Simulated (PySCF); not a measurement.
The PySCF input:
```python
from pyscf import gto, scf, dft

mol = gto.M(
    atom='''
N     0.00107674    0.05252662    0.22290961
C    -0.00119711    1.43247889    0.07940335
C     1.20870810   -0.64841920   -0.12711140
C    -1.20848741   -0.65112173   -0.11479853
H     0.91995774    1.93255837    0.31358775
H    -0.92103430    1.93050006    0.32296552
H     1.30930264   -0.79359459   -1.21222697
H     1.20646811   -1.62978335    0.35106755
H     2.06996861   -0.08568093    0.22685824
H    -1.31980642   -0.79653405   -1.19883464
H    -2.06735332   -0.09030664    0.24793320
H    -1.19918176   -1.63247297    0.36332161
''',
    basis='pcseg-1',
    spin=1,
    verbose=4,
)

mf = dft.UKS(mol)
mf.xc = 'camb3lyp'
mf = mf.density_fit(auxbasis='def2-universal-jkfit')
mf.kernel()
mf.analyze()
```

Q: What does this run give for the total energy, dipole moment, nuclear repulsion energy, <S^2>, HOMO energy, number of basis functions?

A: 
The total energy is -173.6853 Eh and the dipole moment comes out as 1.17 D. The nuclear repulsion energy is 131.0176 Eh, the <S^2> is 0.753 and the HOMO energy is -5.46 eV. The number of basis functions comes out as 96.

These values belong to the state on which the SCF converged, which isn't shown to be the lowest.
